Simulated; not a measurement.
Results at the PBE0-D4/def2-TZVP geometry: size of the dipole moment (PBE/def2-TZVPP) 1.81 D; LUMO energy (B3LYP/def2-TZVPP) 0.28 eV; HOMO–LUMO gap (PBE0/def2-TZVPP) 7.69 eV.

Each molecule was computed in one conformer, which needn't be the lowest.

**Question.** Which molecule gave them?
A. `[OH][Al]1[CH]=N[SiH2]1`
B. `C[SiH](N)S`
C. `FC(F)[SiH2][SiH3]`
D. `CSC(=O)CCl`

**Answer.** B. The others give `FC(F)[SiH2][SiH3]`: 1.47, -0.41, 8.16; `[OH][Al]1[CH]=N[SiH2]1`: 2.11, -1.87, 4.78; `CSC(=O)CCl`: 2.18, -1.51, 6.32.

B3LYP here is the variant with VWN-RPA as its local correlation; programs differ in this.

Wall-clock times of runs on species here: PBE0-D4/def2-TZVP vibrational analysis (2 runs), 2.8 to 3.3 min each. They ran on 2 to 4 threads of Arm Neoverse V2 or Intel Xeon at 2.6 GHz. Shared hosts; development build.
